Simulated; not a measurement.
Values are calculated unless marked as measured or tabulated.
Species: Ac. Configuration: [Rn] 6d1 7s2. Level of theory: Dirac Kohn-Sham, LDA (Slater exchange, Perdew-Wang correlation), spin-unpolarised, spherical densities, point nucleus; open shells are shared between the two j in proportion to 2j + 1; speed of light set to 274.072 atomic units (2 times the physical value, a model run) (a radial shooting solver on a logarithmic mesh with Libxc functionals).

Spin-orbit splittings of the eigenvalues, e(l+1/2) - e(l-1/2), with zeta = 2 splitting/(2l+1) and mean radii in bohr:

| shell | occ. | splitting (eV) | zeta (eV) | <r> j=l-1/2 | <r> j=l+1/2 |
|---|---|---|---|---|---|
| 2p | 6 | 640.6 | 427.1 | 0.05737 | 0.05961 |
| 3p | 6 | 144.2 | 96.11 | 0.1635 | 0.1675 |
| 3d | 10 | 37.45 | 14.98 | 0.1451 | 0.1464 |
| 4p | 6 | 36.53 | 24.36 | 0.3722 | 0.3802 |
| 4d | 10 | 8.572 | 3.429 | 0.3783 | 0.3809 |
| 4f | 14 | 2.331 | 0.6660 | 0.3728 | 0.3742 |
| 5p | 6 | 8.287 | 5.525 | 0.8198 | 0.8377 |
| 5d | 10 | 1.550 | 0.6202 | 0.9496 | 0.9566 |
| 6p | 6 | 1.330 | 0.8869 | 1.980 | 2.033 |
| 6d | 1 | 0.1164 | 0.04654 | 3.210 | 3.252 |
| 7p | 0 | 0.1063 | 0.07089 | 6.055 | 6.223 |

Cost: the calculation behind this took 0.11 s of wall time on one thread (processor not recorded).
